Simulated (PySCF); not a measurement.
Results of a calculation; reference values are marked as such.
## C2H9GeO2Si

The system: C2H9GeO2Si, a small molecule (built as: Si site whose three back bonds go to CH3, GeH3, OCH3; end group O); neutral, doublet. The structure, one conformer, was relaxed in the gas phase by PBE0-D3(BJ)/def2-SVP. No frequency run checks that it is a minimum.

SMILES: CO[Si](C)([O])[GeH3]

Coordinates in Å:
```
Si1    -0.035   -0.470   -0.405
C2      0.618   -2.201   -0.290
Ge3     1.647    1.333   -0.299
O4     -1.244   -0.353    0.712
C5     -2.096    0.757    0.858
O6     -0.138    0.346   -1.780
H7      1.510   -2.324   -0.920
H8      0.865   -2.451    0.752
H9     -0.158   -2.902   -0.636
H10     0.973    2.707   -0.397
H11     2.347    1.230    1.089
H12     2.705    1.140   -1.391
H13    -1.773    1.381    1.709
H14    -2.116    1.383   -0.050
H15    -3.117    0.400    1.062
```

EPR values by unrestricted B3LYP, IGLO-III on C O Si, def2-TZVP-core on Ge, pcH-1 on H (-core: s and p functions uncontracted, three tight s functions added).

**Question.** Predict g and the largest hyperfine couplings. Where does the spin sit?

**Answer.** g = 2.0030, 2.0078, 2.0136. The spin sits on O6 (46 %, bonded to 1 Si), Ge3 (26 %, bonded to 1 Si + 3 H) by Mulliken populations.
| atom | isotope | isotropic (MHz) | dipolar, principal values (MHz) |
| --- | --- | --- | --- |
| O6 | 17O | -36.7 | -149.2, 73.8, 75.4 |
| H11 | 1H | 182.0 | -3.8, 1.7, 2.1 |
| Ge3 | 73Ge | -82.0 | -26.5, 11.8, 14.7 |
| C2 | 13C | 36.1 | -4.3, -4.0, 8.2 |
| Si1 | 29Si | 9.8 | -20.3, 9.9, 10.4 |
| H10 | 1H | -15.1 | -4.3, -1.0, 5.3 |

**Question.** How do the isotropic couplings move with BHandHLYP?

**Answer.** O6 -36.7 to -55.7 MHz, H11 182.0 to 174.6 MHz, Ge3 -82.0 to -81.5 MHz, C2 36.1 to 34.5 MHz.

Hyperfine couplings lack scalar relativity, which matters from Cu on.

The 2 runs behind this took 9.1 min in all, one thread each of Arm Neoverse V1 on a shared host, launched as `OMP_NUM_THREADS=1 python cluster_run.py task.json out`.
